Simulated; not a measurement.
A set of 12 reactions (redistribution), with CCSD(T)/CBS values in kJ/mol:

```tsv
reaction	ΔE
`F[SiH2]C[SiH3]` + `[SiH3][SiH]1C[Se]1` → `F[SiH]([SiH3])C[SiH3]` + `C1[SiH2][Se]1`	16.1
`B[SiH](S)[SiH2]C` + `[CH3][SbH][SH]` → `C[SiH2][SbH][SH]` + `B[SiH](C)S`	-47.3
PH₃ + `BN([SiH3])CC` → `CCN([SiH3])P` + BH₃	164.1
`C[O][In]([OH])[OH]` + `C[O][Mg][Br]` → `[OH][In]([OH])[Br]` + `C[O][Mg][O]C`	-21.7
`OCBBr` + `[CH3][GaH][SiH3]` → `[CH3][GaH][BH]CO` + `[SiH3]Br`	18.7
`C[SiH]1[O][AlH]1` + `NB(O)[TeH]` → `C[SiH]1[O][Al]1[TeH]` + `NBO`	-94.5
`FC[SiH2][SiH3]` + `O=C1C[SiH]1O` → `O[SiH2][SiH2]CF` + `O=C1C[SiH2]1`	14.1
`Cl[SiH2]Cl` + `O[Si](O)(F)N[SiH2]F` → `O[Si](O)(F)N[SiH2]Cl` + `F[SiH2]Cl`	1.0
`O=CS[SiH2]O` + `C[S][GeH]` → `O=CS[SiH3]` + `C[S][Ge][OH]`	24.8
`[OH][AlH][SiH3]` + `N#C[SiH2]P` → `[OH][AlH][SiH2]P` + `N#C[SiH3]`	-3.5
`[F][W](=[S])(=[S])[Cl]` + `CC[BH][AlH2]` → `[CH3][W](=[S])(=[S])[Cl]` + `FC[BH][AlH2]`	136.9
`C[O][In]([OH])[OH]` + `[CH3][SbH2]` → `[OH][InH][OH]` + `CO[CH2][SbH2]`	100.9
```

Program: an electronic-structure code. Geometries: PBE0-D4/def2-TZVP. ΔE: electronic, gas phase. CBS: MP2 limit from def2 TZ/QZ plus the TZ coupled-cluster correction, frozen cores. This one scheme is used for every species. Functionals use def2-TZVPP. B3LYP here is the variant with VWN-RPA as its local correlation; programs differ in this. def2 core potentials past Kr. For Br, Ga, Ge, In, Mg, Sb, Se, Te, W outer-core shells are correlated without core-valence functions, which leaves a few kJ/mol of doubt a bond. Scalar relativity is left out up to krypton. Each species was taken in one conformer, which may not be the lowest. Close contacts that the SMILES don't draw, and that count in the energies: O···Ga 2.46 Å in `[CH3][GaH][BH]CO`; Al···F 2.14 Å in `FC[BH][AlH2]`.

Give the mean, mean absolute and largest difference (level minus CCSD(T)/CBS, kJ/mol) for: PBE-D4, r2SCAN-D4, PBE0-D4, ωB97X-V, ωB97M-V, PBE, B3LYP, HF/def2-TZVPP, MP2/def2-TZVPP, CCSD/def2-TZVPP, HF/def2-QZVPP, MP2/def2-QZVPP, HF/CBS(def2), MP2/CBS(def2). (Estimate.)

The calculation gave: 
```csv
level,mean,mean absolute,largest
PBE-D4,2.0,6.0,15.9
r2SCAN-D4,1.4,3.6,-8.1
PBE0-D4,0.6,3.9,-14.2
ωB97X-V,-0.4,3.3,-11.5
ωB97M-V,-1.2,2.5,-12.4
PBE,2.7,6.6,17.2
B3LYP,1.0,4.1,10.3
HF/def2-TZVPP,-2.0,4.9,-11.0
MP2/def2-TZVPP,0.0,1.5,3.4
CCSD/def2-TZVPP,-0.2,1.4,-6.5
HF/def2-QZVPP,-1.9,5.0,-12.0
MP2/def2-QZVPP,-0.3,2.3,4.9
HF/CBS(def2),-1.9,5.0,-12.1
MP2/CBS(def2),-0.5,2.9,6.8
```

The largest T1 diagnostic in the set is 0.022, for `[CH3][W](=[S])(=[S])[Cl]` (customary mark 0.02).

CCSD(T)/CBS is a level of theory with its own doubt, and the functionals carry their triple-zeta basis error, so these figures describe this set and don't rank the functionals.

Wall-clock times of runs on species here (4 to 15 atoms): PBE-D4/def2-TZVPP single point (47 runs), 0.65 to 12 s each on 2 to 4 threads, plus one NVIDIA H100 GPU for 5 of the runs; r2SCAN-D4/def2-TZVPP single point (47 runs), 0.9 to 13 s each on 2 to 4 threads, plus one NVIDIA H100 GPU for 5 of the runs; B97M-V/def2-TZVPP single point (31 runs), 1.1 to 23 s each on 2 to 4 threads; CCSD(T)/def2-QZVPP single point (9 runs), 4.6 to 89 s each on 2 to 4 threads, plus one NVIDIA H100 GPU for 5 of the runs; PBE0-D4/def2-TZVP relaxation (47 runs), 2 s to 2.6 min each on 2 to 4 threads, plus one NVIDIA H100 GPU for 8 of the runs; PBE0-D4/def2-TZVP vibrational analysis (31 runs), 3.5 s to 7.2 min each on 2 to 4 threads. They ran on various AMD EPYC, Arm Neoverse and Intel Xeon processors (where recorded). Some hosts and some GPUs were shared with other jobs. The program was a development build.
